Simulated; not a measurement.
Species: Md4+. Configuration: [Rn] 5f11 (the NIST ground configuration). All-electron calculation, scalar-relativistic Kohn-Sham, OLYP, spin-polarised, spherical densities, finite nucleus; open shells are filled with parallel spins first (spin-orbit coupling, left out, can overturn this in heavy ions); Fermi nuclear charge, rms radius 5.89 fm (estimated from 0.836 A^(1/3) + 0.57 fm). Program: a radial shooting solver on a logarithmic mesh with Libxc functionals.

Normalised radial functions P(r) = r R(r), r in bohr:

```
   r/bohr * 5d down, o 6s up, + 5f up (the largest magnitude, 1.36, reaches the edge; | marks zero, & curves that meet)
 0.001032                             & o
 0.001589                             & o
 0.002467                             &  o
   0.0038                             &  o
 0.005901                             &  o
  0.00909                             & o
  0.01411                            o+*
  0.02174                          o  + *
  0.03376                         o   +    *
  0.05199                            o|+       *
  0.08073                             |   + o    *
   0.1244                             |  &    +
   0.1931                 *   o       |           +
   0.2974                  *         o|     +
   0.4581                    +        |           o  *
   0.7113        +              o     |                          *
    1.096       o   +                 |            *
    1.701                 o  +        | *
    2.621                           & *
    4.069                             &
```

5d down: eigenvalue -190.56 eV, 2 radial nodes at r = 0.137, 0.367 bohr, <r> = 0.725 bohr, 90 % of the charge inside 1.05 bohr. 6s up: eigenvalue -109.00 eV, 5 radial nodes at r = 0.0129, 0.0542, 0.140, 0.305, 0.648 bohr, <r> = 1.19 bohr, 90 % of the charge inside 1.69 bohr. 5f up: eigenvalue -54.165 eV, 1 radial node at r = 0.362 bohr, <r> = 0.990 bohr, 90 % of the charge inside 1.54 bohr.

Cost: the calculation behind this took 0.33 s (wall time) on one thread (processor not recorded).
